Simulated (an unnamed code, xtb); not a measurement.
PBE against PBE0 for InF3, multiplicity 1. Each level is taken at its own relaxed geometries (xtb for GFN2-xTB; the unnamed code for the rest; where no basis is named, def2-TZVP with def2 ECPs; correlated levels with the program's default frozen cores; DFT functionals carry a dispersion term only where D3 is named).

The structure compared is the lowest at PBE0 among those that both levels reach and that pass the checks made (modes over 15 cm⁻¹, clear bonding, no singlet with degenerate open orbitals and, where defined, T1 under 0.022 for singlets or 0.03 for open shells and <S²> within 0.1 of the pure value). Its geometry at PBE:

```xyz
4

In    -0.0018    -0.0016     0.0002
F     -1.6445    -1.0416     0.0539
F     -0.0106     1.7994    -0.7341
F      1.6570    -0.7562     0.6800
```
Charge 0, spin multiplicity 1.

| quantity | GFN2-xTB | PBE | PBE0 | MP2 |
|---|---|---|---|---|
| mean F–In bond (Å) | 1.964 | 1.945 | [?] | 1.916 |
| highest mode (cm⁻¹) | 360 | 597 | [?] | 653 |
| harmonic zero-point energy (kcal/mol) | 1.79 | 3.03 | [?] | 3.33 |

Question: Estimate the withheld PBE0 values from the levels shown.

Answer: 
- mean F–In bond (Å), PBE0: 1.919
- highest mode (cm⁻¹), PBE0: 637
- harmonic zero-point energy (kcal/mol), PBE0: 3.24

PBE − PBE0: mean F–In bond (Å) +0.026; highest mode (cm⁻¹) -40; harmonic zero-point energy (kcal/mol) -0.21.

The ab initio and DFT runs are restricted. MP2 started from a stationary point reached with PBE/def2-TZVP with def2 ECPs. Only some starts were tried; other isomers or loose complexes may lie lower. Modes are matched by rank, not by symmetry. 

PBE0 is itself an approximate functional, so these are differences between two approximations. Differences are taken before rounding.
Bonds are judged by distance (1.2 times the sum of covalent radii, 1.32 for bridging hydrogen, 1.5 where pieces are held stiffly; atoms across a flat four-ring of two O, N, S or halogen bridges, and doubly bridged s-block atoms, are not joined).
